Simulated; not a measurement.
A set of 12 reactions (redistribution), with CCSD(T)/CBS values in kJ/mol:

| reaction | ΔE |
| --- | --- |
| `NC[SiH2][AlH2]` + `[SiH3]OP` → `[AlH2][SiH2]P` + `NCO[SiH3]` | -1.1 |
| `F[SiH]([SiH3])S` + `C#CO[SiH2]F` → `F[SiH2][SiH](F)S` + `C#CO[SiH3]` | 28.4 |
| `Cl[Si]([SeH])([SeH])[SeH]` + `[SiH3]/C=C/[SiH3]` → `[SeH][SiH]([SeH])[SeH]` + `[SiH3]/C=C\[SiH2]Cl` | 5.3 |
| `N[SiH2]N[SiH2]Cl` + `N[Si](F)(F)[SiH3]` → `N[SiH2][Si](N)(F)F` + `[SiH3]N[SiH2]Cl` | 26.8 |
| `B[SiH2][SiH2][SiH3]` + `CBC=S` → `[SiH3][SiH2]BC=S` + `B[SiH2]C` | 20.7 |
| `C/[C]([AlH2])=C\F` + `[SiH3]OCCCl` → `[AlH2][O]CCCl` + `C/C([SiH3])=C\F` | -42.7 |
| `C=[C](O)[Al]([F])[F]` + `FB[SeH]` → `[F][Al]([F])[SeH]` + `C=C(O)BF` | -66.0 |
| `[SiH3]BCl` + `BSC(=N)[SiH3]` → `N=C([SiH3])S[SiH3]` + `BBCl` | 42.0 |
| `[CH3][W](=[S])(=[S])[Cl]` + `C[Si]Cl` → `[S]=[W](=[S])([Cl])[Cl]` + `C[Si]C` | 17.3 |
| `C=C[Si](C)(F)Cl` + `O=C=[N][AlH2]` → `C[Si](F)(Cl)N=C=O` + `C=[CH][AlH2]` | 47.5 |
| `[CH3][SnH2][SiH2]N` + `N=COC[SeH]` → `[CH3][SnH2][O]C=N` + `N[SiH2]C[SeH]` | -115.9 |
| `N[CH2][GaH][OH]` + `CB[Si](F)(F)F` → `[OH][GaH][Si](F)(F)F` + `CBCN` | -52.8 |

Computed with an electronic-structure code on PBE0-D4/def2-TZVP structures; ΔE is electronic, products minus reactants. CBS: MP2 limit from def2 TZ/QZ plus the TZ coupled-cluster correction, frozen cores. This one scheme is used for every species. Double bonds are as drawn, so ΔE can hold a change between cis and trans. DFT in def2-TZVPP. B3LYP here is the variant with VWN-RPA as its local correlation; programs differ in this. Elements past krypton have def2 core potentials. For Ga, Se, Sn, W outer-core shells are correlated without core-valence functions, which leaves a few kJ/mol of doubt a bond. Scalar relativity is left out up to krypton. One conformer a species, not always the lowest. Close contacts that the SMILES don't draw, and that count in the energies: S···B 2.18 Å in `[SiH3][SiH2]BC=S`.

Q: Give the mean, mean absolute and largest difference (level minus CCSD(T)/CBS, kJ/mol) for: r2SCAN-D4, PBE0-D4, ωB97M-V, r2SCAN, PBE0, B3LYP, HF/def2-TZVPP, SCS-MP2/def2-TZVPP, CCSD(T)/def2-TZVPP, HF/def2-QZVPP, MP2/def2-QZVPP, SCS-MP2/def2-QZVPP, MP2/CBS(def2), CCSD/CBS(def2). (Best estimate.)

A: The calculation gave: 
```json
{"level": "r2SCAN-D4", "mean": "-0.8", "mean absolute": "3.1", "largest": "-11.6"}
{"level": "PBE0-D4", "mean": "-0.3", "mean absolute": "3.8", "largest": "17.1"}
{"level": "ωB97M-V", "mean": "0.1", "mean absolute": "2.3", "largest": "-6.6"}
{"level": "r2SCAN", "mean": "-0.7", "mean absolute": "3.1", "largest": "-11.6"}
{"level": "PBE0", "mean": "0.2", "mean absolute": "4.1", "largest": "20.6"}
{"level": "B3LYP", "mean": "0.8", "mean absolute": "3.0", "largest": "16.2"}
{"level": "HF/def2-TZVPP", "mean": "-0.1", "mean absolute": "6.9", "largest": "-13.8"}
{"level": "SCS-MP2/def2-TZVPP", "mean": "-0.8", "mean absolute": "2.1", "largest": "-10.4"}
{"level": "CCSD(T)/def2-TZVPP", "mean": "0.7", "mean absolute": "1.6", "largest": "4.8"}
{"level": "HF/def2-QZVPP", "mean": "-0.3", "mean absolute": "7.3", "largest": "-14.3"}
{"level": "MP2/def2-QZVPP", "mean": "-1.9", "mean absolute": "2.9", "largest": "-14.6"}
{"level": "SCS-MP2/def2-QZVPP", "mean": "-1.2", "mean absolute": "2.8", "largest": "-9.9"}
{"level": "MP2/CBS(def2)", "mean": "-2.1", "mean absolute": "3.4", "largest": "-14.3"}
{"level": "CCSD/CBS(def2)", "mean": "0.4", "mean absolute": "1.7", "largest": "5.1"}
```

The largest T1 diagnostic in the set is 0.022, for `[CH3][W](=[S])(=[S])[Cl]` (customary mark 0.02).

CCSD(T)/CBS is a level of theory with its own doubt, and the functionals carry their triple-zeta basis error, so these figures describe this set and don't rank the functionals.

Wall-clock times of runs on species here (5 to 13 atoms): PBE0-D4/def2-TZVPP single point (48 runs), 1.4 to 13 s each on 2 to 4 threads, plus one NVIDIA H100 GPU for 3 of the runs; B97M-V/def2-TZVPP single point (29 runs), 3.6 to 23 s each on 2 to 4 threads, plus one NVIDIA H100 GPU for one of the runs; wB97M-V/def2-TZVPP single point (48 runs), 5.5 to 35 s each on 2 to 4 threads, plus one NVIDIA H100 GPU for 3 of the runs; PBE0-D4/def2-TZVP relaxation (48 runs), 9 s to 3 min each on 2 to 4 threads, plus one NVIDIA H100 GPU for 6 of the runs; CCSD(T)/def2-QZVPP single point (2 runs), 5.5 s to 1.9 min each on one NVIDIA H100 GPU, with 2 threads; PBE0-D4/def2-TZVP vibrational analysis (29 runs), 34 s to 5.5 min each on 2 to 4 threads, plus one NVIDIA H100 GPU for 2 of the runs. They ran on various AMD EPYC, Arm Neoverse and Intel Xeon processors (where recorded). Some hosts and some GPUs were shared, so the times are rough. The program was a development build.
